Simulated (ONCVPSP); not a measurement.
# Hardness and transferability of assorted potentials

Generated with ld1.x 7.5 (TM, RRKJ, ultrasoft, PAW), atompaw 4.2 or ONCVPSP 4.0.1. The cutoff is in Ry: for ld1.x and atompaw files where the sum of valence levels is converged to 10 mRy in a Bessel basis, for ONCV files where the hardest occupied wave has 1 mHa per electron of residual kinetic energy. The error is the largest all-electron minus pseudo excitation energy over each file’s own test configurations (ionisations up to +4, promotions, holes and added fractions of an electron), all of which were solved. The labels leave out finer settings (local radius, basis sizes, second energies), which also bear on the numbers. Spin-polarised tests are not counted. The rows are a selection from randomly drawn settings: files with unsolved tests, undetermined cutoffs or missed reference levels are left out.

A true bound ghost makes a file unfit for plane-wave use even where its test errors are small: the radial tests pick states by their node count and pass the ghost by.

```tsv
element	potential	cutoff (Ry)	largest error (meV)	bound ghosts
Zn	ONCV, LDA (Perdew-Zunger), scalar-relativistic, rc 1.25/0.90/1.30 (spd), local smoothed, core correction no, reference 3s2 3p6 3d10 4s1, qcut 10.9/17.7/10.8, projectors 2/2/2	140	+33	none
Rb	ONCV, PBEsol, scalar-relativistic, rc 2.55/2.65/2.00/2.00 (spdf), local f, core correction yes, reference 4s2 4p6 5s0.75 5p0.25, qcut 5.5/6/4.9/6.2, projectors 2/2/3/0	16	-140	none
Rh	ONCV, PBEsol, scalar-relativistic, rc 1.50/1.10/1.50 (spd), local smoothed, core correction yes, reference 4s2 4p6 4d8 5s1, qcut 7.5/6.8/6, projectors 3/2/2	208	-48	none
Nd	ONCV, PBE, scalar-relativistic, rc 2.60/2.05/1.78 (spd), local smoothed, core correction yes, reference 5s2 5p6 5d1 6s1, qcut 6/6/3.5, projectors 2/2/2	26	-32	none
At	ONCV, LDA (Perdew-Zunger), scalar-relativistic, rc 1.75/1.75/1.35/0.45 (spdf), local smoothed, core correction no, reference 4f14 5d10 6s1.5 6p5.5, qcut 3.3/4.9/13.7/34.8, projectors 3/2/2/2	1124	-27	s, p
At	ONCV, PBE, scalar-relativistic, rc 1.30/1.15/1.70 (spd), local smoothed, core correction yes, reference 5s2 5p6 5d10 6s2 6p4, qcut 9.2/11.7/8.1, projectors 2/2/2	104	-41	none
Pa	ONCV, PBEsol, scalar-relativistic, rc 2.70/2.65/3.00/1.45 (spdf), local f, core correction yes, reference 5f1 6s2 6p6 6d2 7s2, qcut 4.4/5.4/3.7/8.3, projectors 2/2/3/0	143	-66	s
Pu	ONCV, PBE, scalar-relativistic, rc 2.65/2.40/2.55/1.70 (spdf), local smoothed, core correction no, reference 5f6 6s2 6p6 7s0.5, qcut 3.8/5.6/3.6/8.2, projectors 2/2/2/2	62	+12	s
```

(1) Fill in the row for Br: ONCV, PBE, scalar-relativistic, rc 1.55/1.40/1.40 (spd), local smoothed, core correction yes, reference 4s2 4p5, qcut 3.9/4.7/8.2, projectors 2/2/2.

Answers

(1) cutoff 110 Ry, largest error -1121 meV, bound ghosts: p, d.

Run times: 9 timed runs behind this took 5.3 to 23 s of wall time each (median 8.3 s), on one thread (processor not recorded).
